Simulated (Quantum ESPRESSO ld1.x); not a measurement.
Task: The americium ion Am13+, 82 electrons, occupied as [Hg] 6p2. Calculated with ld1.x of Quantum ESPRESSO 7.5: Dirac Kohn-Sham, LDA (Slater exchange, Perdew-Zunger correlation), spin-unpolarised, spherical densities, point nucleus; open shells fill j = l - 1/2 first. Some entries of the table are withheld. Estimate them.

| orbital | occ. | eigenvalue (hartree) | <r^2> (bohr^2) |
|---|---|---|---|
| 1s1/2 | 2 | -4611.14 | 0.0002384 |
| 2s1/2 | 2 | -878.689 | 0.003496 |
| 2p1/2 | 2 | (1) | 0.002393 |
| 2p3/2 | 4 | (2) | 0.003555 |
| 3s1/2 | 2 | -230.442 | 0.02265 |
| 3p1/2 | 2 | -216.681 | 0.02028 |
| 3p3/2 | 4 | -178.302 | 0.02637 |
| 3d3/2 | 4 | (3) | 0.01970 |
| 3d5/2 | 6 | (4) | 0.02130 |
| 4s1/2 | 2 | -66.0033 | 0.1042 |
| 4p1/2 | 2 | -59.7574 | 0.1035 |
| 4p3/2 | 4 | -49.5559 | 0.1303 |
| 4d3/2 | 4 | (5) | 0.1284 |
| 4d5/2 | 6 | (6) | 0.1367 |
| 4f5/2 | 6 | -24.8888 | 0.1272 |
| 4f7/2 | 8 | -24.3896 | 0.1312 |
| 5s1/2 | 2 | -21.1892 | 0.4300 |
| 5p1/2 | 2 | -18.6763 | 0.4606 |
| 5p3/2 | 4 | -16.0638 | 0.5717 |
| 5d3/2 | 4 | -12.3336 | 0.6791 |
| 5d5/2 | 6 | -11.9205 | 0.7188 |
| 6s1/2 | 2 | -8.97130 | 1.604 |
| 6p1/2 | 2 | -8.03442 | 1.793 |
| 5f5/2 | 0 | (7) | (8) |
| 5f7/2 | 0 | (9) | (10) |
| 6p3/2 | 0 | -7.29475 | 2.137 |
| 7s1/2 | 0 | -4.97140 | (11) |

Result: 
(1) 2p1/2 eigenvalue (hartree): -848.359
(2) 2p3/2 eigenvalue (hartree): -683.208
(3) 3d3/2 eigenvalue (hartree): -156.822
(4) 3d5/2 eigenvalue (hartree): -149.182
(5) 4d3/2 eigenvalue (hartree): -39.7073
(6) 4d5/2 eigenvalue (hartree): -37.8506
(7) 5f5/2 eigenvalue (hartree): -7.66818
(8) 5f5/2 <r^2> (bohr^2): 1.050
(9) 5f7/2 eigenvalue (hartree): -7.59018
(10) 5f7/2 <r^2> (bohr^2): 1.075
(11) 7s1/2 <r^2> (bohr^2): 4.596

Run time: the run behind this took 0.8 s of wall time on one thread (processor not recorded).
